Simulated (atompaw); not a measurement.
Logarithmic derivatives: Hf (Z = 72), PAW (atompaw)

* Element: hafnium
* Generator: atompaw 4.2.0.5
* Type: PAW
* Functional: PBE
* Relativity: scalar-relativistic
* Frozen core: [Kr] 4d10 4f14
* Valence charge: 12
* Reference configuration: 5s2 5p6 5d2 6s2 6p0
* Partial waves: 5s (bound): rc 1.65 bohr; 6s (bound): rc 3.00 bohr; 5p (bound): rc 1.55 bohr; 6p (bound, empty): rc 2.60 bohr; 5d (bound): rc 3.00 bohr; 5d channel at 3 Ry: rc 3.00 bohr
* Local potential: troulliermartins scheme with l = 3 at 0 Ry, radius 2.85 bohr
* Core correction: smooth core density matched at 1.95 bohr
* Augmentation charge: sinc compensation charge, radius 2.25 bohr; PAW radius 3.00 bohr; waves and projectors: custom rrkj gramschmidtortho

The phase is arctan(r·u′/u) with u = r·R(r), unwrapped; energies in Ry, scanned from -7 to 5 Ry. A pole is an energy at which the radial function vanishes at the test radius. The pseudo phase is shifted by a multiple of π to meet the all-electron one at the reference energy, and phase errors are pseudo minus all-electron; the curves can meet again beyond the range given. Levels narrower than the energy grid can be missing from the lists of poles.

| channel | radius (bohr) | reference energy (Ry) | poles, all-electron | poles, pseudo | unbroken range about the reference energy with phases within 0.05 rad | phase error 1 Ry above the reference energy (rad) |
| --- | --- | --- | --- | --- | --- | --- |
| s | 3.00 | -0.38 | -4.91, 1.37 | -4.91, 1.35, 4.39 | below 2.8 | -0.000 |
| p | 3.00 | -0.10 | -2.56, 2.67 | -2.57, 3.92 | below 0.0 | +0.169 |
| d | 3.00 | -0.20 | 0.28, 5.00 | 0.28 | the whole range | +0.000 |

Phases in the s channel:

```
E (Ry)  all-electron  pseudo
 -7.00         1.436   1.436
 -6.76         1.433   1.433
 -6.52         1.430   1.430
 -6.28         1.427   1.427
 -6.04         1.423   1.423
 -5.80         1.419   1.419
 -5.56         1.414   1.414
 -5.32         1.407   1.407
 -5.08         1.392   1.392
 -4.84        -1.710  -1.710
 -4.60        -1.734  -1.734
 -4.36        -1.744  -1.744
 -4.12        -1.751  -1.751
 -3.88        -1.759  -1.759
 -3.64        -1.768  -1.768
 -3.40        -1.777  -1.777
 -3.16        -1.788  -1.788
 -2.92        -1.800  -1.800
 -2.68        -1.815  -1.815
 -2.44        -1.833  -1.833
 -2.20        -1.855  -1.855
 -1.96        -1.882  -1.882
 -1.72        -1.919  -1.919
 -1.48        -1.969  -1.969
 -1.24        -2.043  -2.043
 -1.00        -2.165  -2.164
 -0.76        -2.388  -2.388
 -0.52        -2.850  -2.850
 -0.28        -3.582  -3.582
 -0.04        -4.106  -4.106
  0.20        -4.362  -4.362
  0.44        -4.498  -4.498
  0.68        -4.582  -4.582
  0.92        -4.639  -4.640
  1.16        -4.682  -4.683
  1.40        -4.717  -4.719
  1.64        -4.747  -4.750
  1.88        -4.774  -4.780
  2.12        -4.801  -4.810
  2.36        -4.828  -4.844
  2.60        -4.857  -4.886
  2.84        -4.890  -4.945
  3.08        -4.929  -5.051
  3.32        -4.981  -5.333
  3.56        -5.053  -6.608
  3.80        -5.164  -7.520
  4.04        -5.356  -7.730
  4.28        -5.737  -7.824
  4.52        -6.409  -7.885
  4.76        -7.008  -7.934
  5.00        -7.319  -7.981
```

The atompaw run behind this took 24 s on one thread (processor not recorded).
